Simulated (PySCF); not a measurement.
This PySCF input asks for the NMR shieldings of SMILES C[C@H](N[SiH2][SiH3])C(F)F, C₃H₁₁F₂NSi₂; the geometry comes from GFN2-xTB.

```python
import basis_set_exchange as bse
import numpy as np
from pyscf import gto, dft
from pyscf.prop import nmr

atoms = """
C    -1.706392   -1.123479    1.350606
C    -1.162693   -0.491018    0.071276
N     0.176144   -0.007673    0.254686
Si    1.338884    0.136331   -1.010099
Si    3.353968    0.517072    0.031640
C    -2.086663    0.644538   -0.395022
F    -2.230400    1.580750    0.576531
F    -3.332674    0.191216   -0.672283
H    -1.053606   -1.935690    1.658057
H    -2.708071   -1.511219    1.183625
H    -1.744689   -0.380863    2.145470
H    -1.146047   -1.229093   -0.737048
H     0.232768    0.621082    1.042361
H     0.977969    1.155392   -2.020899
H     1.216867   -1.142539   -1.723712
H     4.369536    0.885588   -0.956885
H     3.873612   -0.657243    0.737603
H     3.322989    1.603082    1.018368
H    -1.701306    1.153016   -1.290783
"""
names = dict.fromkeys(["C", "N", "Si", "F", "H"], "pcSseg-1")
basis = {el: gto.basis.parse(bse.get_basis(n, elements=[el], fmt="nwchem")) for el, n in names.items()}
mol = gto.M(atom=atoms, basis=basis, charge=0, verbose=0)
mf = dft.RKS(mol, xc="PBE0")
mf.grids.level = 2
mf.grids.alignment = dft.numint.BLKSIZE   # the property module wants whole blocks of grid points
mf.conv_tol = 1e-9
mf.kernel()

calc = nmr.RKS(mf)   # GIAO
C = mf.mo_coeff
Co = C[:, mf.mo_occ > 0]
resp = mf.gen_response(singlet=True, hermi=2)
def vind(x):   # induced exchange potential for any number of trial vectors
    d = np.einsum("pi,xij,qj->xpq", C, 2 * x.reshape(-1, C.shape[1], Co.shape[1]), Co, optimize=True)
    return np.einsum("xpq,pi,qj->xij", resp(d - d.transpose(0, 2, 1)), C, Co, optimize=True).ravel()
mo1, _ = nmr.rhf.solve_mo1(calc, with_cphf=vind)
sigma = calc.kernel(mo1)
for i, s in enumerate(sigma):   # ppm
    print("%2d %-2s %9.2f" % (i, mol.atom_pure_symbol(i), np.trace(s) / 3))
```

Problem. What are the results?

Solution. 
```
 0 C     170.21
 1 C     128.24
 2 N     238.77
 3 Si    401.68
 4 Si    470.46
 5 C      65.66
 6 F     335.98
 7 F     317.49
 8 H      30.53
 9 H      30.28
10 H      30.52
11 H      28.89
12 H      32.00
13 H      26.51
14 H      26.86
15 H      28.42
16 H      28.23
17 H      28.29
18 H      25.53
```

These numbers come from an equivalent density-fitted implementation of the same equations, which agrees with the script to about 0.01 ppm for H and up to a few tenths of a ppm for heavy atoms, so last digits may differ.

Problem. Turn these shieldings into chemical shifts. δ = σ(ref) − σ, references computed at the same level: TMS for 13C (σref 186.93) and 29Si (σref 349.16) and 1H (σref 31.72); NH3 for 15N (σref 267.73); 19F (σref 170.95) vs CFCl3.

Solution. Averaging equivalent atoms: C 5: 121.3; C 1: 58.7; C 0: 16.7; N 2: 29.0; Si 3: -52.5; Si 4: -121.3; F 7: -146.5; F 6: -165.0; H 18: 6.18; H 13: 5.21; H 14: 4.85; H 15/16/17: 3.40; H 11: 2.83; H 8/9/10: 1.27; H 12: -0.28 ppm. Unscaled 19F shifts against computed CFCl3 carry errors that often reach 10 to 50 ppm. Experimental scales use liquid or dissolved standards, which lie at an offset from isolated NH3 (liquid NH3: subtract about 20 ppm).

Size and cost of the density-fitted run: 205 basis functions, 68 s wall time on 1 thread of an Arm Neoverse N1, shared host; peak memory 0.92 GiB.
